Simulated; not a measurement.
The gradient vanishes at this geometry of CuH2 (point group C2v).

```xyz
3

Cu     0.0551     0.0160    -0.9973
H      0.8502    -0.0124     0.5470
H     -0.9053    -0.0036     0.4503
```
Charge 0, spin multiplicity 4.

Task: Is this stationary point a minimum or a saddle point for B3LYP (VWN5)/def2-TZVP, unrestricted? Give the evidence from the Hessian.

Result: Minimum. Harmonic wavenumbers (cm⁻¹): 680, 726, 1041. At this level the state lies 90.2 kcal/mol above the end found at multiplicity 2. At this point <S²> = 3.76.
